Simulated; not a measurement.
Gas-phase electronic energies from the program, PBE0-D4/def2-TZVP geometries. CBS: MP2 limit from def2 TZ/QZ plus the TZ coupled-cluster correction, frozen cores. This one scheme is used for every species. DFT in def2-TZVPP. B3LYP here is the variant with VWN-RPA as its local correlation; programs differ in this. Triplets are unrestricted, without spin–orbit coupling. One conformer a species, not always the lowest. Close contacts that the SMILES don't draw, and that count in the energies: H···Al 2.01 Å in `[AlH2][S][AlH][SiH3]`.

`C[SiH2][AlH][S][AlH2]` → `[AlH2][S][AlH][SiH3]` + `[CH2]` (triplet)  (formal loss of a carbene)

```tsv
level	ΔE (kcal/mol)
PBE-D4	111.3
B97M-V	111.3
B3LYP-D4	110.5
CAM-B3LYP-D4	111.6
LC-ωPBE	107.9
CCSD(T)/def2-SVP	106.1
HF/def2-QZVPP	79.7
HF/CBS(def2)	79.7
```

Problem. What does CCSD(T)/CBS give? (Best estimate.)

Solution. Computed: +111.5 kcal/mol. The listed levels differ from it by -0.2, -0.2, -1.0, 0.1, -3.6, -5.4, -31.8, -31.8 kcal/mol.

Largest T1 diagnostic among the species: 0.013.

Leaving LDA and LC-ωPBE aside and taking each functional with its dispersion term where it has one, the values, not all of them listed here, spread over 9.4 kcal/mol, from r2SCAN0-D4 to ωB97X-V. LDA lies +14.4 kcal/mol from PBE without D4. The D4 term adds +1.6 kcal/mol with B3LYP and +1.0 kcal/mol with PBE0; it sums over pairs of atoms, weighted by their polarisabilities, and B3LYP, whose exchange is more repulsive, gets the larger term. In def2-TZVPP, CCSD(T) changes the Hartree–Fock value by +29.0 kcal/mol (the triples alone add +2.1 kcal/mol) and MP2 changes it by +32.5 kcal/mol.

CCSD(T)/CBS has its own doubt, a few kJ/mol and more with outer-core shells, so smaller differences from it don't rank the levels.

Wall times of runs on species here (3 to 13 atoms): PBE-D4/def2-TZVPP single point (3 runs), 0.5 to 6 s each; PBE0-D4/def2-TZVPP single point (3 runs), 0.5 to 8.5 s each; wB97X-V/def2-TZVPP single point (3 runs), 0.96 to 20 s each; CCSD(T)/def2-TZVPP single point (3 runs), 1 s to 13 min each. They ran on 2 to 4 threads of AMD EPYC 7R13 or Arm Neoverse V1. The hosts were shared with other jobs. The program was a development build.
